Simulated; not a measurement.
HGe, charge +1, singlet, at a GFN2-xTB geometry (a state made from the parent by changing its charge), atoms displaced at random by about 0.03 Å a coordinate; PBE0/STO-3G, gradient.

The program was given this input:
Input:
```yaml
crystal:
  periodic: [false, false, false]
  atoms:
    - {symbol: Ge, position_ang: [0.01946283, 0.01425653, -0.03940403]}
    - {symbol: H, position_ang: [-0.03684861, 0.04579009, 1.56085341]}
basis:
  gaussian:
    orbitals: STO-3G
hamiltonian:
  xc: pbe0
total_charge: 1
output: {forces: true}
```

The log (banner, timings and long lists left out):

```
Functional definition: PBE0
182 factors; integrals over basis functions are off by at most 2.5e-5 eV
mean field evaluation 1: about -55866.6882 eV, gradient 9.1e0 eV
mean field evaluation 2: about -55866.9824 eV, gradient 5.1e0 eV
mean field evaluation 4: about -55867.1184 eV, gradient 9.5e-2 eV
mean field evaluation 8: about -55867.1145 eV, gradient 2.7e-4 eV
mean field -55867.11451739 eV, -2053.0785904237 hartree, gradient 4.6e-6 eV, S^2 0.000000; 0 other end points of the search recorded, 0 dependent functions left out
the calculation of the forces begins
reference -55867.11452719 eV, -2053.0785907841 hartree; 16, 16 occupied and 3, 3 virtual orbitals, 182 factors
Total energy: -55867.11452719 eV, -2053.0785907841 hartree
Atom 0 at     0.019463     0.014257    -0.039404 Å, force    -0.061086     0.034207     1.735940 eV/Å
Atom 1 at    -0.036849     0.045790     1.560853 Å, force     0.061086    -0.034207    -1.735940 eV/Å
Dipole moment:    -0.005659     0.003169     0.160809 e Å
```
